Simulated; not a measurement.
Two isomers of C3H7BO: A = `BC1(O)CC1`, B = `BCC(C)=O`.

Program: an electronic-structure code. Geometries: PBE0-D4/def2-TZVP. ΔE: electronic, gas phase. CCSD(T)/CBS adds triple-zeta CCSD(T) − MP2 to the extrapolated MP2 energy (def2 sets, frozen cores). Functionals use def2-TZVPP. B3LYP here is the variant with VWN-RPA as its local correlation; programs differ in this. Each species was taken in one conformer, which may not be the lowest.

A:

```xyz
12

B     1.198    0.094    0.635
C    -0.072   -0.625    0.286
O    -1.067   -0.895    1.179
C    -0.539   -0.518   -1.099
C    -0.245    0.841   -0.498
H     1.314    0.493    1.762
H     2.119    0.129   -0.125
H    -0.716   -0.736    2.062
H    -1.577   -0.780   -1.270
H     0.144   -0.824   -1.882
H     0.511    1.437   -0.993
H    -1.070    1.384   -0.058
```

B:

Z-matrix (Å, degrees):
```
C
C 1 1.504
B 1 1.557 2 115.3
H 1 1.107 2 109.6 3 112.7
H 1 1.092 2 110.4 3 -129.5
O 2 1.206 1 120.9 3 105.1
C 2 1.505 1 117.0 3 -74.4
H 3 1.195 1 119.8 2 -157.3
H 3 1.197 1 121.1 2 26.1
H 7 1.088 2 110.1 1 168.5
H 7 1.095 2 109.0 1 -71.9
H 7 1.092 2 111.2 1 46.0
```

Question: Which is lower in electronic energy at CCSD(T)/CBS, and by how much? (An estimate is asked.)

Answer: Computed: B, by 20.7 kcal/mol.

Question: Give E(B) − E(A) in kcal/mol with B3LYP-D4, CCSD/def2-TZVPP, CCSD(T)/def2-TZVPP, HF/def2-TZVPP, PBE0-D4, ωB97M-V, r2SCAN-D4. (Estimate.)

Answer: Computed: B3LYP-D4 -24.5, CCSD/def2-TZVPP -22.7, CCSD(T)/def2-TZVPP -21.0, HF/def2-TZVPP -34.3, PBE0-D4 -17.6, ωB97M-V -19.9, r2SCAN-D4 -19.4. None reverses the order clearly.

Largest T1 diagnostic: 0.014.

In def2-TZVPP, CCSD(T) changes the Hartree–Fock value by +13.2 kcal/mol (the triples alone add +1.7 kcal/mol) and MP2 changes it by +16.3 kcal/mol.

Wall-clock times of runs on species here (12 atoms): PBE0-D4/def2-TZVPP single point (2 runs), 2.5 to 2.6 s each; B3LYP-D4/def2-TZVPP single point (2 runs), 4.1 to 4.2 s each; B97M-V/def2-TZVPP single point, 9 s; wB97M-V/def2-TZVPP single point (2 runs), 10 s each; PBE0-D4/def2-TZVP vibrational analysis, 2.3 min; CCSD(T)/def2-TZVPP single point (2 runs), 2.2 to 2.6 min each. They ran on 4 threads of Arm Neoverse V1 (where recorded). Some hosts were shared, so the times are rough. The program was a development build.
